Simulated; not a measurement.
Species: H3GeO, SMILES `[OH][GeH2]` (charge 0, multiplicity 2).

Task: Give a relaxed geometry from PBE0-D3(BJ)/def2-TZVP.

Result: Several could match; the one computed here: the end point of this relaxation (other conformers can exist; outside a Z-matrix the atoms follow the SMILES, hydrogens last).
Z-matrix (Å, degrees):
```
Ge
O 1 1.7858
H 2 0.9602 1 112.55
H 1 1.5458 2 103.67 3 165.42
H 1 1.5569 4 111.79 2 117.20
```
